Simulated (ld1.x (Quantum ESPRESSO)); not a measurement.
La (Z = 57) TM: all-electron and pseudo phase curves

La, norm-conserving Troullier–Martins (Kleinman–Bylander form), made with ld1.x (Quantum ESPRESSO) 7.5 (PBE, fully relativistic). Core [Kr] 4d10, reference 4f0 5s2 5p6 5d1 6s2 6p0. Waves: 5s (bound): rc 2.00 bohr; 5d (bound): rc 2.60 bohr; 4f (bound, empty): rc 1.40 bohr; 5p (bound): rc 2.95 bohr. Local part: the p channel. Core correction: a·sin(br)/r model core inside 0.70 bohr.

Open shells are filled in proportion to 2j + 1 (rel_dist='average').

Occupied shells without a wave of their own: 6s. They enter only through the test configuration that unscreens the potential, and ld1.x also counts them in the model core charge.

The phase is arctan(r·u′/u) with u = r·R(r), unwrapped; energies in Ry, scanned from -5 to 5 Ry. A pole is an energy at which the radial function vanishes at the test radius. The pseudo phase is shifted by a multiple of π to meet the all-electron one at the reference energy, and phase errors are pseudo minus all-electron; the curves can meet again beyond the range given. Levels narrower than the energy grid can be missing from the lists of poles.

```json
{"channel": "s", "radius (bohr)": "3.20", "reference energy (Ry)": "-2.86", "poles, all-electron": "-2.80, 2.29", "poles, pseudo": "-2.80, 2.57", "unbroken range about the reference energy with phases within 0.05 rad": "below 3.6", "phase error 1 Ry above the reference energy (rad)": "-0.002"}
{"channel": "p1/2", "radius (bohr)": "3.20", "reference energy (Ry)": "-1.77", "poles, all-electron": "-1.64, 3.21", "poles, pseudo": "-1.49, 2.60", "unbroken range about the reference energy with phases within 0.05 rad": "not even at the reference energy", "phase error 1 Ry above the reference energy (rad)": "+0.019"}
{"channel": "p3/2", "radius (bohr)": "3.20", "reference energy (Ry)": "-1.59", "poles, all-electron": "-1.41, 3.47", "poles, pseudo": "-1.49, 2.60", "unbroken range about the reference energy with phases within 0.05 rad": "not even at the reference energy", "phase error 1 Ry above the reference energy (rad)": "-0.032"}
{"channel": "d3/2", "radius (bohr)": "3.20", "reference energy (Ry)": "-0.24", "poles, all-electron": "0.43", "poles, pseudo": "0.42, 4.98", "unbroken range about the reference energy with phases within 0.05 rad": "below 1.9", "phase error 1 Ry above the reference energy (rad)": "-0.004"}
{"channel": "d5/2", "radius (bohr)": "3.20", "reference energy (Ry)": "-0.22", "poles, all-electron": "0.47", "poles, pseudo": "0.46, 4.96", "unbroken range about the reference energy with phases within 0.05 rad": "below 1.8", "phase error 1 Ry above the reference energy (rad)": "-0.005"}
{"channel": "f5/2", "radius (bohr)": "3.20", "reference energy (Ry)": "-0.33", "poles, all-electron": "-0.28, 2.85", "poles, pseudo": "-0.28, 3.08", "unbroken range about the reference energy with phases within 0.05 rad": "below 3.5", "phase error 1 Ry above the reference energy (rad)": "-0.013"}
{"channel": "f7/2", "radius (bohr)": "3.20", "reference energy (Ry)": "-0.31", "poles, all-electron": "-0.26, 2.87", "poles, pseudo": "-0.26, 3.10", "unbroken range about the reference energy with phases within 0.05 rad": "below 3.5", "phase error 1 Ry above the reference energy (rad)": "-0.014"}
```

A Bessel basis up to 400 Ry misses an occupied level by 0.20 Ry, so cutoffs and ghosts were not judged. The potential misses its own reference levels by up to 1.7 eV, so it is not fit for use. ld1.x takes every shell without a wave as core, so the model core holds the 6s electrons as well and exchange and correlation see them twice. This cancels in the reference configuration, but the file is broken for other ones, and its errors say nothing about a proper core correction.

Phases in the p1/2 channel:

```json
{"E (Ry)": "-5.00", "all-electron": "1.419", "pseudo": "1.418"}
{"E (Ry)": "-4.74", "all-electron": "1.413", "pseudo": "1.413"}
{"E (Ry)": "-4.48", "all-electron": "1.407", "pseudo": "1.407"}
{"E (Ry)": "-4.22", "all-electron": "1.401", "pseudo": "1.401"}
{"E (Ry)": "-3.96", "all-electron": "1.393", "pseudo": "1.393"}
{"E (Ry)": "-3.70", "all-electron": "1.384", "pseudo": "1.384"}
{"E (Ry)": "-3.44", "all-electron": "1.374", "pseudo": "1.373"}
{"E (Ry)": "-3.18", "all-electron": "1.360", "pseudo": "1.360"}
{"E (Ry)": "-2.92", "all-electron": "1.342", "pseudo": "1.343"}
{"E (Ry)": "-2.66", "all-electron": "1.317", "pseudo": "1.318"}
{"E (Ry)": "-2.40", "all-electron": "1.272", "pseudo": "1.279"}
{"E (Ry)": "-2.14", "all-electron": "1.156", "pseudo": "1.198"}
{"E (Ry)": "-1.88", "all-electron": "-0.197", "pseudo": "0.831"}
{"E (Ry)": "-1.62", "all-electron": "-1.585", "pseudo": "-1.373"}
{"E (Ry)": "-1.36", "all-electron": "-1.709", "pseudo": "-1.652"}
{"E (Ry)": "-1.10", "all-electron": "-1.768", "pseudo": "-1.737"}
{"E (Ry)": "-0.84", "all-electron": "-1.815", "pseudo": "-1.794"}
{"E (Ry)": "-0.58", "all-electron": "-1.865", "pseudo": "-1.849"}
{"E (Ry)": "-0.32", "all-electron": "-1.927", "pseudo": "-1.918"}
{"E (Ry)": "-0.06", "all-electron": "-2.017", "pseudo": "-2.020"}
{"E (Ry)": "0.20", "all-electron": "-2.164", "pseudo": "-2.199"}
{"E (Ry)": "0.46", "all-electron": "-2.446", "pseudo": "-2.587"}
{"E (Ry)": "0.72", "all-electron": "-3.023", "pseudo": "-3.380"}
{"E (Ry)": "0.98", "all-electron": "-3.750", "pseudo": "-4.047"}
{"E (Ry)": "1.24", "all-electron": "-4.169", "pseudo": "-4.343"}
{"E (Ry)": "1.50", "all-electron": "-4.372", "pseudo": "-4.487"}
{"E (Ry)": "1.76", "all-electron": "-4.485", "pseudo": "-4.572"}
{"E (Ry)": "2.02", "all-electron": "-4.556", "pseudo": "-4.629"}
{"E (Ry)": "2.28", "all-electron": "-4.606", "pseudo": "-4.671"}
{"E (Ry)": "2.54", "all-electron": "-4.644", "pseudo": "-4.705"}
{"E (Ry)": "2.80", "all-electron": "-4.674", "pseudo": "-4.736"}
{"E (Ry)": "3.06", "all-electron": "-4.699", "pseudo": "-4.764"}
{"E (Ry)": "3.32", "all-electron": "-4.722", "pseudo": "-4.792"}
{"E (Ry)": "3.58", "all-electron": "-4.743", "pseudo": "-4.823"}
{"E (Ry)": "3.84", "all-electron": "-4.763", "pseudo": "-4.860"}
{"E (Ry)": "4.10", "all-electron": "-4.783", "pseudo": "-4.907"}
{"E (Ry)": "4.36", "all-electron": "-4.805", "pseudo": "-4.975"}
{"E (Ry)": "4.62", "all-electron": "-4.829", "pseudo": "-5.088"}
{"E (Ry)": "4.88", "all-electron": "-4.858", "pseudo": "-5.324"}
```

Timing: the calculation behind this needed 2.6 s on one thread (processor not recorded).
